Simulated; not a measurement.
Results of a calculation; reference values are marked as such.
All-electron atom: Th15+ in [Xe] 4f14 5d6 6p1 (not the ground configuration). Code: a radial shooting solver on a logarithmic mesh with Libxc functionals. Model: scalar-relativistic Kohn-Sham, r2SCAN, spin-polarised, spherical densities, finite nucleus; open shells are filled with parallel spins first (spin-orbit coupling, left out, can overturn this in heavy ions); meta-GGA in the generalised Kohn-Sham scheme; Fermi nuclear charge, rms radius 5.7848 fm.

Local quantities along the radius. ELF = 1/(1 + alpha^2) is the electron localisation function; alpha = (tau - tau_W)/tau_unif compares the Pauli kinetic energy density with that of the uniform gas (summed over spins). tau is taken from the large components.

```
   r/bohr * ELF (the largest magnitude, 0.999, reaches the edge; | marks zero)
 0.001511 |                                                      *
 0.001999 |                                                      *
 0.002666 |                                                      *
 0.003528 |                                                      *
 0.004705 |                                                      *
 0.006225 |                                                     *
 0.008303 |                                                   *
  0.01107 |                                           *
  0.01465 |                           *
  0.01954 |                  *
  0.02586 |                       *
  0.03449 |                                     *
    0.046 |                                       *
  0.06086 |                           *
  0.08118 |                   *
   0.1074 |                                *
   0.1433 |                                     *
   0.1911 |                  *
   0.2528 |                         *
   0.3372 |                                       *
   0.4461 |                          *
    0.595 |                   *
   0.7873 |                                     *
     1.05 |                           *
    1.401 |         *
    1.853 |        *
    2.472 | *
     3.27 *
```

On this mesh the ELF has minima near r = 0.020, 0.081, 0.22, 0.52 bohr, which separate the shells, and maxima near 0.040 (0.74), 0.12 (0.70), 0.34 (0.72), 0.79 (0.69), 1.9 (0.17).

The calculation behind this needed 0.34 s of wall time on one thread (processor not recorded).
